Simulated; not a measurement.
`C[N]([GeH3])[SiH2]F` + `OC(O)=S` → `OC(=S)[O][GeH3]` + `CN[SiH2]F`  (ligand exchange at a Ge–N bond)

Calculated with an electronic-structure code (gas phase, PBE0-D4/def2-TZVP geometries, no zero-point term in ΔE). CBS: MP2 limit from def2 TZ/QZ plus the TZ coupled-cluster correction, frozen cores. Functionals use def2-TZVPP. For Ge outer-core shells are correlated without core-valence functions, which leaves a few kJ/mol of doubt a bond. Scalar relativity is left out up to krypton. Each species was taken in one conformer, which may not be the lowest.

| level | ΔE (kcal/mol) |
| --- | --- |
| B2PLYP | -7.4 |
| CCSD(T)/def2-TZVPP | -5.5 |

**Question.** What does CCSD(T)/CBS give? (Estimate.)

**Answer.** The program gave: -5.6 kcal/mol. The listed levels differ from it by -1.8, 0.1 kcal/mol.

Largest T1 diagnostic among the species: 0.016.

The D4 term adds +1.1 kcal/mol with B3LYP and +0.6 kcal/mol with PBE0; it sums over pairs of atoms, weighted by their polarisabilities, and B3LYP, whose exchange is more repulsive, gets the larger term. In def2-TZVPP, CCSD(T) changes the Hartree–Fock value by +4.1 kcal/mol (the triples alone add +0.4 kcal/mol) and MP2 changes it by +4.4 kcal/mol.

B3LYP here is the variant with VWN-RPA as its local correlation; programs differ in this.

CCSD(T)/CBS has its own doubt, a few kJ/mol and more with outer-core shells, so smaller differences from it don't rank the levels.

Wall-clock times of runs on species here: PBE0-D4/def2-TZVP vibrational analysis (3 runs), 34 s to 3.2 min each. They ran on 2 threads of AMD EPYC 7R13 or Intel Xeon Platinum 8581C (where recorded), plus one NVIDIA H100 GPU for one of the runs. Some shared hosts and GPUs; development build.
